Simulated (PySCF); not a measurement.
Isomers of C4H12BP.

All values: CAM-B3LYP/def2-SVPD (PySCF) at PBE0-D3(BJ)/def2-SVP geometries, gas phase, one conformer each. Core orbitals are frozen in the response; Δα² is half the sum of the squared differences of the principal polarisabilities.

Task: Rank by HOMO energy, highest first.
A. `[CH3:1][C:2]([CH3:3])([CH3:4])[BH:5][PH2:6]` with C2–B5–P6–H -48° and -151°
B. `[CH3:1][B:2]([PH2:3])[CH:4]([CH3:5])[CH3:6]` with C1–B2–P3–H 46° and 147°, C1–B2–C4–C5 147°
C. `[PH3+:1][BH2-:2][CH:3]1[CH2:4][CH2:5][CH2:6]1` with P1–B2–C3–C4 -70°

Result: B (-8.31 eV), A (-8.49 eV), C (-8.65 eV).

Task: Rank by HOMO–LUMO gap, highest first.
A. `[CH3:1][C:2]([CH3:3])([CH3:4])[BH:5][PH2:6]` with C2–B5–P6–H -48° and -151°
B. `[PH3+:1][BH2-:2][CH:3]1[CH2:4][CH2:5][CH2:6]1` with P1–B2–C3–C4 -70°
C. `[CH3:1][CH2:2][CH2:3][B:4]([CH3:5])[PH2:6]` with C1–C2–C3–B4 -176°, C2–C3–B4–C5 20°, C3–B4–P6–H -138° and -38°

Result: B (9.43 eV), C (8.56 eV), A (8.28 eV).

All values together:

```tsv
SMILES	μ (D)	HOMO (eV)	LUMO (eV)	α (Å³)	Δα (Å³)	ΔSCF removal energy (eV)
CC(C)(C)BP	0.77	-8.49	-0.21	13.69	3.65	9.31
[PH3+][BH2-]C1CCC1	3.98	-8.65	0.78	13.45	4.20	9.24
CCCB(C)P	1.23	-8.31	0.25	13.74	4.57	9.15
CB(P)C(C)C	1.14	-8.31	0.25	13.54	2.73	9.12
```

Conformers: `[CH3:1][C:2]([CH3:3])([CH3:4])[BH:5][PH2:6]` with C2–B5–P6–H -48° and -151°; `[PH3+:1][BH2-:2][CH:3]1[CH2:4][CH2:5][CH2:6]1` with P1–B2–C3–C4 -70°; `[CH3:1][CH2:2][CH2:3][B:4]([CH3:5])[PH2:6]` with C1–C2–C3–B4 -176°, C2–C3–B4–C5 20°, C3–B4–P6–H -138° and -38°; `[CH3:1][B:2]([PH2:3])[CH:4]([CH3:5])[CH3:6]` with C1–B2–P3–H 46° and 147°, C1–B2–C4–C5 147°.

Cost: 4 timed runs behind this (TDDFT CAM-B3LYP/def2-SVPD; inputs of 18 atoms) needed 1.9 to 9 min of wall time each, on one thread of Arm Neoverse N1 or Arm Neoverse V1. The hosts were shared, so the times are rough.
